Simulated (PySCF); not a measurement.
A series of related compounds: SMILES CN(/P=C(/C(C)C)F)C, C6H13FNP; `CC(C)/C(F)=P\C[SiH3]`, C5H12FPSi; `CC(C)/C(F)=P\CO`, C5H10FOP; `CC(C)/C(F)=P/C(F)(F)F`, C5H7F4P; SMILES COC(=O)/P=C(/F)C(C)C, C6H10FO2P; `C(OC)/P=C(\F)C(C)C`, C6H12FOP; `P(/C=C\C)=C(\F)C(C)C`, C7H12FP; `C=C/P=C(\F)C(C)C`, C6H10FP.

No relativistic terms, isolated molecule, one averaged value for each set of equivalent atoms, single conformer. Shieldings: GIAO PBE0/pcSseg-1; geometry from GFN2-xTB; PySCF 2.14.

Shifts are taken against calculated references (same method and geometry level): ³¹P (σref 318.38) against H3PO4.

**Question.** How does the ³¹P shift change along the series?

**Answer.** 
| compound | change | δ (ppm) | HOMO–LUMO gap (eV) |
| --- | --- | --- | --- |
| CC(C)/C(F)=P/N(C)C | base | 175.3 | 4.98 |
| CC(C)/C(F)=P\C[SiH3] | NMe2 replaced by CH2SiH3 | 162.3 | 5.41 |
| CC(C)/C(F)=P\CO | NMe2 replaced by CH2OH | 169.8 | 5.41 |
| CC(C)/C(F)=P/C(F)(F)F | NMe2 replaced by CF3 | 145.0 | 5.63 |
| COC(=O)/P=C(/F)C(C)C | NMe2 replaced by COOCH3 | 137.7 | 5.25 |
| COC/P=C(\F)C(C)C | NMe2 replaced by CH2OCH3 | 151.3 | 5.61 |
| C/C=C\P=C(\F)C(C)C | NMe2 replaced by propenyl | 141.6 | 5.00 |
| C=C/P=C(\F)C(C)C | NMe2 replaced by vinyl | 132.0 | 5.05 |

Time and hardware: 8 timed runs behind this (PBE0/pcSseg-1 NMR shielding; inputs of 17 to 22 atoms) took 29 s to 3.6 min of wall time each (median 43 s), on one thread of various Arm Neoverse and Intel Xeon processors (where recorded). Some hosts were shared, so the times are rough.
